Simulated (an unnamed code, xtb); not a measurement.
One start relaxed at several levels (xtb for GFN2-xTB, else the unnamed code in def2-TZVP; the unnamed code runs unrestricted): Al(Me)(OiPr), ligands placed rigidly round Al1: bent 90.

```xyz
16

Al    -0.9025    -0.1725    -2.1925
C     -0.5319     1.8385    -2.1719
H      0.5001     2.0562    -1.8881
H     -1.1825     2.3827    -1.4821
H     -0.6897     2.2594    -3.1695
O     -0.4790    -0.2669    -0.5953
C     -0.1270    -0.3502     0.7603
C      1.3758    -0.1369     0.9145
C     -0.5536    -1.7035     1.3229
H     -0.6633     0.4484     1.2947
H      1.9144    -0.9073     0.3659
H      1.6602    -0.1789     1.9634
H      1.6550     0.8340     0.5105
H     -1.6264    -1.8339     1.1999
H     -0.0417    -2.5011     0.7859
H     -0.3079    -1.7681     2.3814
```
Charge 0, spin multiplicity 2.

Bonds are judged by distance (1.2 times the sum of covalent radii, 1.32 for bridging hydrogen, 1.5 where pieces are held stiffly; atoms across a flat four-ring of two O, N, S or halogen bridges, and doubly bridged s-block atoms, are not joined).

The multiplicity alone is fixed; the levels may sit in different spatial states.

```
level                                                    first stationary point  lowering from it (kcal/mol)         final structure  point group  Al–C bonds (Å)  Al–O bonds (Å)  C–C bonds (Å)  lowest mode (cm⁻¹)  rough cost (core-s, shared machine)
--------  ---------------------------------------------------------------------  ---------------------------  ----------------------  -----------  --------------  --------------  -------------  ------------------  -----------------------------------
GFN2-xTB            not proven a minimum (small imaginary modes left: 10i cm⁻¹)                          0.0  same bonds, bent, 133°           C1           2.045           1.657          1.527                 10i                                    -
PBE       very flat minimum (lowest mode 11 cm⁻¹; its symmetry is not resolved)                          0.0  same bonds, bent, 113°           C1           1.985           1.716          1.528                  11                                 1000
PBE0      very flat minimum (lowest mode 12 cm⁻¹; its symmetry is not resolved)                          0.0  same bonds, bent, 115°           C1           1.969           1.693          1.518                  12                                 2000
```

GFN2-xTB: This xTB method has no spin polarisation; the multiplicity only sets the occupations.
PBE: Another start of this set ends 0.47 kcal/mol lower at this level (bent, 114°; that end against this one: another conformation, Al–O–C–C torsions 118/119° against 13/112°; Cs).
PBE, PBE0: At the end point <S²> = 0.75.
PBE0: Another start of this set ends 0.47 kcal/mol lower at this level (bent, 115°; that end against this one: another conformation, Al–O–C–C torsions 118/119° against 7/118°; Cs).
